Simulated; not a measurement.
Problem. Species: Np XIII. Configuration: [Xe] 4f14 5d10 6s1 6p2 (not the ground configuration). Method: scalar-relativistic Kohn-Sham, r2SCAN, spin-polarised, spherical densities, finite nucleus; open shells are filled with parallel spins first (spin-orbit coupling, left out, can overturn this in heavy ions); meta-GGA in the generalised Kohn-Sham scheme; Fermi nuclear charge, rms radius 5.7436 fm; computed with a radial shooting solver on a logarithmic mesh with Libxc functionals. Some entries of the table are withheld. Estimate them.

| orbital | occ. | eigenvalue (hartree) | <r> (bohr) | r(max) (bohr) |
|---|---|---|---|---|
| 1s up | 1 | -4386.140 | 0.01344 | 0.007970 |
| 1s down | 1 | -4386.128 | 0.01344 | 0.007970 |
| 2s up | 1 | -830.7414 | 0.05639 | 0.04750 |
| 2s down | 1 | -830.7380 | 0.05639 | 0.04750 |
| 2p up | 3 | -689.1378 | 0.05269 | 0.04070 |
| 2p down | 3 | -689.1311 | 0.05269 | 0.04070 |
| 3s up | 1 | -216.4484 | 0.1454 | 0.1344 |
| 3s down | 1 | -216.4431 | 0.1454 | 0.1345 |
| 3p up | 3 | -177.0998 | 0.1499 | 0.1374 |
| 3p down | 3 | -177.0936 | 0.1499 | 0.1375 |
| 3d up | 5 | -143.3525 | 0.1365 | 0.1126 |
| 3d down | 5 | -143.3459 | 0.1365 | 0.1126 |
| 4s up | 1 | -61.13617 | 0.3145 | 0.2993 |
| 4s down | 1 | -61.12291 | 0.3144 | 0.2993 |
| 4p up | 3 | -48.23124 | 0.3388 | 0.3200 |
| 4p down | 3 | -48.21757 | 0.3387 | 0.3201 |
| 4d up | 5 | -35.34654 | 0.3514 | 0.3231 |
| 4d down | 5 | -35.33114 | 0.3513 | 0.3231 |
| 4f up | 7 | -21.79493 | 0.3465 | 0.2806 |
| 4f down | 7 | -21.77938 | 0.3464 | 0.2806 |
| 5s up | 1 | -19.07002 | 0.6498 | 0.6196 |
| 5s down | 1 | -19.03973 | 0.6501 | 0.6202 |
| 5p up | 3 | -15.00364 | 0.7261 | 0.6858 |
| 5p down | 3 | -14.97741 | 0.7250 | 0.6864 |
| 5d up | 5 | -10.66731 | 0.8318 | 0.7672 |
| 5d down | 5 | -10.62154 | 0.8251 | 0.7662 |
| 6s up | 1 | -7.96349 | 1.278 | (1) |
| 6s down | 0 | -7.70005 | 1.262 | (2) |
| 6p up | 2 | -6.62763 | 1.431 | 1.397 |
| 6p down | 0 | -6.34670 | 1.438 | 1.396 |

Solution. 
(1) 6s up r(max) (bohr): 1.241
(2) 6s down r(max) (bohr): 1.226

Timing: the run behind this took 0.28 s on one thread (processor not recorded).
